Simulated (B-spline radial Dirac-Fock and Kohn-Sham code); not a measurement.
Calculated with a radial B-spline solver, using a relativistic independent-particle model: LDA orbitals of the hole state, radiative multipoles to third order, Auger rates from the Coulomb interaction with a continuum orbital, Dirac-Fock energies. Free neutral atoms.

Q: Order these holes by fluorescence yield, smallest first.
A. Nb M4 (3d3/2)
B. Ir M5 (3d5/2)
C. Og M5 (3d5/2)
D. Mc K (1s)
E. Mg K (1s)

A: A (0.000261), B (0.0225), E (0.0295), C (0.109), D (0.983).
